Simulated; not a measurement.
KC4. Charge 0, multiplicity 2. Geometry r2SCAN-D4/def2-SVP.

```xyz
5

K    -0.883   -0.842    2.360
C     0.483   -0.115   -1.148
C     0.133   -0.930   -0.057
C    -0.062    0.564    0.013
C     0.328    1.323   -1.169
```

HSE06 is defined as in plane-wave codes, on full-range PBE exchange. Another isomer (doublet) lies 1.10 eV lower at PBE0-D4/def2-TZVP; other spin states weren't run for this one.

**Question.** Estimate the α-spin orbital energies around the gap (eV) with PBE-D4/def2-TZVP, r2SCAN-D4/def2-TZVP, PBE0-D4/def2-TZVP, HSE06-D4/def2-TZVP, ωB97M-V/def2-TZVP.

**Answer.** 
```csv
orbital,PBE-D4/def2-TZVP,r2SCAN-D4/def2-TZVP,PBE0-D4/def2-TZVP,HSE06-D4/def2-TZVP,ωB97M-V/def2-TZVP
HOMO−5,-9.41,-9.70,-10.78,-10.36,-13.12
HOMO−4,-7.99,-8.43,-9.63,-9.22,-12.14
HOMO−3,-7.75,-7.98,-9.08,-8.68,-11.40
HOMO−2,-5.52,-5.78,-6.77,-6.37,-9.04
HOMO−1,-4.71,-4.96,-6.05,-5.64,-8.39
HOMO,-3.81,-4.12,-4.86,-4.46,-6.64
LUMO,-1.98,-1.18,-1.46,-1.73,-0.94
LUMO+1,-1.50,-1.09,-0.33,-0.71,0.66
LUMO+2,-0.21,0.37,0.33,0.05,0.79
LUMO+3,-0.18,0.56,0.33,0.05,1.19
LUMO+4,0.02,0.68,0.64,0.35,1.64
LUMO+5,0.45,1.06,0.97,0.78,1.85
β HOMO,-4.44,-4.65,-5.74,-5.34,-8.08
β LUMO,-2.40,-1.81,-1.45,-1.72,-0.95
```

Timing: 5 timed runs behind this (inputs of 5 atoms) took 3.6 to 14 s of wall time each (median 4.5 s), on 2 threads of Arm Neoverse V2. Of these: PBE-D4/def2-TZVP single point, 3.6 s; wB97M-V/def2-TZVP single point, 14 s. The times give a sense of scale, and aren't a controlled comparison. The hosts were shared with other jobs. The program was a development build.
